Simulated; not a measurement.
Species: Es95+. Configuration: [He] 2s2.

All-electron calculation, scalar-relativistic Kohn-Sham, PBE, spin-polarised, spherical densities, finite nucleus; Fermi nuclear charge, rms radius 5.85 fm (estimated from 0.836 A^(1/3) + 0.57 fm). Program: a radial shooting solver on a logarithmic mesh with Libxc functionals.

Energy parts (eV):
total: -391055.29
kinetic: 549536.40
electron-nucleus: -945884.95
Hartree: 8194.07
exchange-correlation: -2900.81

Orbitals (lengths in bohr, moments of r in powers of bohr; <r^-3> diverges for s and p1/2; r(90%) holds 90 % of the orbital's charge):
| orbital | occ. | eigenvalue (eV) | r(90%) | <r> | <r^-3> | <r^4> |
|---|---|---|---|---|---|---|
| 1s | 2 | -152937.3 | 0.0227 | 0.01216 | - | 1.289e-07 |
| 2s | 2 | -38881.76 | 0.0774 | 0.04953 | - | 0.00001487 |
| 2p | 0 | -33851.90 | 0.0759 | 0.04655 | 71960 | 0.00001373 |
| 3s | 0 | -16361.53 | 0.172 | 0.1181 | - | 0.0003753 |

The highest occupied level is 2s at -38882 eV. The electron density at the nucleus is 1.218e+07 e/bohr^3 (large components only). The density falls to 0.001 e/bohr^3 at r = 0.21 bohr.

The calculation behind this took 0.07 s of wall time on one thread (processor not recorded).
